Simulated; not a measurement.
Cost against result

Saddle point of CH7AlFN, closed shell (CH₄AlF ([CH3][AlH][F]) + NH₃ → CH₅AlFN ([CH3][Al]([NH2])[F]) + H₂; bonds formed: H2–H5; dative contacts that become bonds: Al1–N6; bonds broken: Al1–H2, H5–N6), PBE0-D4/def2-TZVP structure:

Al1  (-0.598, -0.083, -0.145)
H2  (-0.821, 1.520, 0.665)
C3  (0.689, 0.040, -1.588)
F4  (-2.125, -0.696, -0.356)
H5  (-0.419, 0.888, 1.349)
N6  (0.011, -0.413, 1.610)
H7  (0.281, 0.582, -2.445)
H8  (1.601, 0.558, -1.276)
H9  (0.979, -0.955, -1.942)
H10  (-0.580, -0.889, 2.278)
H11  (0.983, -0.551, 1.852)
(Å)

Barriers are electronic and count from the start structure reached by relaxing down the imaginary mode.

Basis: as named in each row; cores frozen in the correlated methods. B3LYP uses VWN-RPA correlation. Extrapolation: Hartree–Fock as exp(−7.88 √X), correlation as X^−2.97.

Times are rough, for one single point on 4 threads of a shared host (Intel Xeon).

The estimate by CCSD(T) at an estimated basis limit (MP2 extrapolated from triple and quadruple zeta, plus CCSD(T) − MP2 in triple zeta) is 1.397 eV.

```
      method       basis  time (s)  barrier (eV)  method less estimate
          HF      STO-3G   under 1         2.436                 1.039
      PBE-D4      STO-3G   under 1         1.199                -0.199
       SPW92    def2-SVP   under 1         0.987                -0.410
    B3LYP-D4       6-31G   under 1         1.602                 0.204
      PBE-D4    def2-SVP   under 1         1.135                -0.262
     PBE0-D4    def2-SVP   under 1         1.314                -0.083
       SPW92  def2-TZVPP         1         0.963                -0.434
     BLYP-D4  def2-TZVPP         1         1.182                -0.215
      PBE-D4  def2-TZVPP         2         1.108                -0.290
    B3LYP-D4  def2-TZVPP         2         1.301                -0.096
    BHLYP-D4  def2-TZVPP         2         1.492                 0.094
     PBE0-D4  def2-TZVPP         2         1.265                -0.132
     wB97M-V    def2-SVP         2         1.401                 0.004
   r2SCAN-D4  def2-TZVPP         2         1.184                -0.214
CAM-B3LYP-D4  def2-TZVPP         2         1.358                -0.039
     CCSD(T)    def2-SVP         3         1.560                 0.163
  r2SCAN0-D4  def2-TZVPP         3         1.307                -0.091
    PBE-QIDH  def2-TZVPP         4         1.377                -0.020
  RPA on PBE  def2-TZVPP         4         1.425                 0.027
      B2PLYP  def2-TZVPP         4         1.349                -0.048
      B97M-V  def2-TZVPP         4         1.352                -0.045
     wB97X-V  def2-TZVPP         5         1.402                 0.005
     wB97M-V  def2-TZVPP         5         1.380                -0.018
         MP2  def2-QZVPP        15         1.343                -0.055
     CCSD(T)  def2-TZVPP        56         1.427                 0.030
```

All methods are single points on the PBE0-D4 structures.

T1 diagnostic: at most 0.012.

The step is the kind of exchange with an N–H group that builds nitride films in atomic layer and chemical vapour deposition.

Labels in which every atom is bracketed show which atoms are joined, not bond orders.
